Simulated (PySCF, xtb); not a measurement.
C2H3ClF2Si, SMILES Cl[Si@H](/C=C\F)F. One conformer was computed; it need not be the lowest.

Harmonic wavenumbers (cm⁻¹) from GFN2-xTB run with xtb at its own minimum, in rising order: 20, 112, 142, 181, 235, 372, 505, 579, 635, 663, 755, 763, 812, 881, 1017, 1190, 1291, 1681, 2398, 3057, 3082.

Problem. What does PySCF with PBE-D3(BJ)/def2-SVP give at its own minimum? (Estimate from the structure and the level; the computed values follow.)

Solution. 20, 122, 155, 216, 272, 412, 524, 605, 740, 746, 799, 810, 892, 926, 1006, 1206, 1325, 1647, 2238, 3101, 3131. Paired by order, the mean absolute difference is 44 cm⁻¹ and the zero-point energies are 29.1 and 29.9 kcal/mol.
